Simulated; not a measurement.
Frontier orbitals of CH2AsNO, SMILES `C1=N[AsH]O1`.

```xyz
6

C    -0.013    0.117    0.858
N     0.198   -1.059    0.398
As   -0.573   -0.450   -1.212
O    -0.532    1.003   -0.012
H     0.182    0.462    1.875
H     0.739   -0.072   -1.908
```

The species carries charge 0 and has multiplicity 1. Correlated methods include outer-core shells of As, which these sets cover unevenly. Scalar relativity is left out up to krypton. The geometry is a stationary point of PBE0-D4/def2-TZVP. Basis def2-TZVPP.

Orbital energies of one run (eV). Highest occupied ones, from the top: -7.68, -7.84, -8.45, -9.87, -12.24, -12.40, -13.57, -14.86, -18.29, -24.02, -29.54, -45.94, -46.00, -46.08. Empty: -2.09, -0.62, 0.30, 0.93, 2.13, 3.89.

Problem. Which functional gave them?
A. ωB97X-V
B. BLYP
C. B97M-V
D. B3LYP

Solution. D. HOMO energies: B3LYP -7.68, BLYP -6.41, ωB97X-V -10.23, B97M-V -6.92 eV.

B3LYP here is the variant with VWN-RPA as its local correlation; programs differ in this.

Wall times of runs on this molecule (6 atoms): PBE0-D4/def2-TZVPP single point, 2.2 s; wB97X-V/def2-TZVPP single point, 6.5 s; PBE0-D4/def2-TZVP relaxation, 25 s; PBE0-D4/def2-TZVP vibrational analysis, 69 s. They ran on 2 threads of Arm Neoverse V2. The hosts were shared, and the program was a development build.
